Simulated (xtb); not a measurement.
C₂H₃O, charge -1, singlet, from a rough starting geometry.

Here is a job for xtb.
```
$ xtb mol.xyz --gfn 2 --chrg -1 --opt vtight --json

# file mol.xyz
6

O      1.73666171     0.79062207     0.04915722
C      0.56680001     0.93501323     0.03585545
C     -0.42308642    -0.28387781     0.02498187
H      0.22910265    -1.16900207     0.04810263
H     -1.03085298    -0.15871476     0.87607526
H     -1.01796375    -0.21710556    -0.88301277
```

### Question
What does this run give for the total energy at the end of the optimisation, HOMO-LUMO gap?

### Answer

```json
{
 "total_energy_at_the_end_of_the_optimisation": "-9.9546 Eh",
 "HOMO-LUMO gap": "2.50 eV"
}
```
